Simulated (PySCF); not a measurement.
Several orderings of computed values.

Species are written as SMILES; each is one conformer at its optimised geometry, gas phase, non-relativistic unless stated. Electronic properties by PySCF.

Dipoles, sizes and rotational constants follow the conformer. The torsions of the flexible species, by atom-mapped SMILES:
- `[SiH3:1][CH2:2][c:3]1[cH:4][cH:5][c:6]([SH:7])[cH:8][cH:9]1`: Si1–C2–C3–C4 91°, H–S7–C6–C5 0°
- `[CH3:1][CH2:2][N:3]([SiH3:4])[SiH2:5][CH2:6][CH2:7][C:8]#[N:9]`: C1–C2–N3–Si4 83°, C2–N3–Si5–C6 -152°, N3–Si5–C6–C7 55°, Si5–C6–C7–C8 -177°
- `[CH3:1][NH:2][SiH2:3][N:4]([SiH3:5])[C@:6]12[CH2:7][C@H:8]1[CH2:9]2`: C1–N2–Si3–N4 -175°, N2–Si3–N4–Si5 23°, Si3–N4–C6–C7 -95°
- `[CH2:1]=[C:2]1[CH2:3][C@@H:4]1[C:5]1([Cl:6])[CH2:7][SiH2:8][CH2:9]1`: C3–C4–C5–Cl6 -163°
- `[CH3:1][C:2]([S:3][SiH3:4])=[C:5]1[CH:6]=[CH:7][CH:8]=[CH:9]1`: C1–C2–S3–Si4 135°
- `[CH2:1]=[C:2]1[SiH2:3][CH2:4][C@H:5]1[C:6]1([Cl:7])[CH2:8][CH2:9]1`: C4–C5–C6–Cl7 -70°
- `[CH2:1]=[CH:2][CH2:3]/[CH:4]=[N:5]\[SiH2:6][N:7]([CH3:8])[SiH3:9]`: C1–C2–C3–C4 110°, C2–C3–C4–N5 90°, C4–N5–Si6–N7 114°, N5–Si6–N7–C8 158°
- `[CH2:1]=[CH:2][C:3]1=[CH:4][C:5]([CH3:6])=[CH:7][S:8][SiH2:9]1`: C1–C2–C3–C4 179°
- `[CH2:1]=[CH:2][C:3]1=[C:4]([S:5][CH3:6])[SiH2:7][CH:8]=[CH:9]1`: C1–C2–C3–C4 180°, C3–C4–S5–C6 178°

The conformers of `C#C[C@@H]1CC[SiH2]C[C@H]1Cl` aren't listed.

(1) Rank by dipole moment, highest first (PBE0/pcSseg-1 at GFN2-xTB geometries).
A. `C=C1C[C@@H]1C1(Cl)C[SiH2]C1`
B. `[SiH3]CC1=CC=C(S)C=C1`
C. `CCN([SiH3])[SiH2]CCC#N`
D. `CN[SiH2]N([SiH3])[C@]12C[C@H]1C2`

(2) Rank by HOMO–LUMO gap, lowest first (PBE0/pcSseg-1 at GFN2-xTB geometries).
A. `C=C1[SiH2]C[C@H]1C1(Cl)CC1`
B. `C=CC1=CC(C)=CS[SiH2]1`
C. `C1[SiH2]CC1(Cl)[C@H]1CC1=C`
D. `CC(S[SiH3])=C1C=CC=C1`
E. `C=CC/C=N\[SiH2]N(C)[SiH3]`

(3) By how much do the two ends of that ranking differ?

(4) Rank by smallest rotational constant, highest first (GFN2-xTB).
A. `ClC1([C@H]2C([SiH2]C2)=C)CC1`
B. `CC(S[SiH3])=C1C=CC=C1`
C. `CN[SiH2]N([SiH3])[C@]12C[C@H]1C2`
D. `C(C/C=N\[SiH2]N([SiH3])C)=C`

(5) Give the two extremes of that set in cm⁻¹.

(6) Rank by HOMO energy, lowest first (PBE0/pcSseg-1 at GFN2-xTB geometries).
A. `C=C1[SiH2]C[C@H]1C1(Cl)CC1`
B. `CCN([SiH3])[SiH2]CCC#N`
C. `C=CC1=C(SC)[SiH2]C=C1`
D. `C#C[C@@H]1CC[SiH2]C[C@H]1Cl`
E. `C=CC1=CC(C)=CS[SiH2]1`
F. `C=CC/C=N\[SiH2]N(C)[SiH3]`
G. `[SiH3]Cc1ccc(S)cc1`

(7) Give the two extremes of that set in hartree.

Answers

(1) C (4.78 D), A (2.19 D), B (1.44 D), D (1.26 D).

(2) B (4.10 eV), D (4.25 eV), E (5.71 eV), A (6.88 eV), C (7.58 eV).

(3) By 3.48 eV, between `C=C1C[C@@H]1C1(Cl)C[SiH2]C1` and `C=CC1=CC(C)=CS[SiH2]1`.

(4) A (0.732 GHz), B (0.651 GHz), C (0.595 GHz), D (0.451 GHz).

(5) `C=CC/C=N\[SiH2]N(C)[SiH3]`: 0.0150 cm⁻¹; `C=C1[SiH2]C[C@H]1C1(Cl)CC1`: 0.0244 cm⁻¹.

(6) D (-7.85 eV), A (-7.63 eV), B (-7.23 eV), F (-6.69 eV), G (-6.14 eV), E (-5.89 eV), C (-5.58 eV).

(7) `C#C[C@@H]1CC[SiH2]C[C@H]1Cl`: -0.289 Eh; `C=CC1=C(SC)[SiH2]C=C1`: -0.205 Eh.

Cost: 10 timed runs behind this (PBE0/pcSseg-1 NMR shielding; inputs of 19 to 23 atoms) needed 54 s to 2.1 min of wall time each (median 98 s), on one thread of various Arm Neoverse and Intel Xeon processors. The hosts were shared with other jobs.
